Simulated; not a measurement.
Results of a calculation; reference values are marked as such.
Correlation energies from several functionals, in hartree. Species: Cs [Xe] 6s1; No [Rn] 5f14 7s2; Kr3+ [Ar] 3d10 4s2 4p3; Bi [Hg] 6p3. Code: a radial shooting solver on a logarithmic mesh with Libxc functionals. Model: non-relativistic Kohn-Sham, exchange-only LDA, spin-polarised, spherical densities, point nucleus. Every spin shell is full or empty, so the densities are truly spherical. Functionals are evaluated on that one density, not self-consistently.

| functional | Cs | No | Kr3+ | Bi |
|---|---|---|---|---|
| PW92 | -5.2552 | -10.970 | -3.0841 | -8.6243 |
| Wigner | -2.9006 | -5.5265 | -1.6968 | -4.4144 |
| Chachiyo | -5.1879 | -10.859 | -3.0386 | -8.5299 |
| PBE | -2.9523 | -6.6105 | -1.6270 | -5.0872 |
| PBEsol | -3.3381 | -7.3586 | -1.8639 | -5.6936 |
| P86 | -3.3530 | -7.4012 | -1.8531 | -5.7179 |
| PW91 | -3.1876 | -7.0680 | -1.7728 | -5.4563 |
| AM05 | -4.9014 | -10.390 | -2.8525 | -8.1329 |
| OP (B88) | -2.6979 | -5.5637 | -1.5612 | -4.3836 |
| r2SCAN | -2.9710 | -6.6944 | -1.6467 | -5.1394 |
| Tao-Mo | -2.8537 | -6.4918 | -1.5560 | -4.9721 |

Run times: 4 timed runs behind this needed 0.23 to 0.5 s of wall time each, on one thread (processor not recorded).
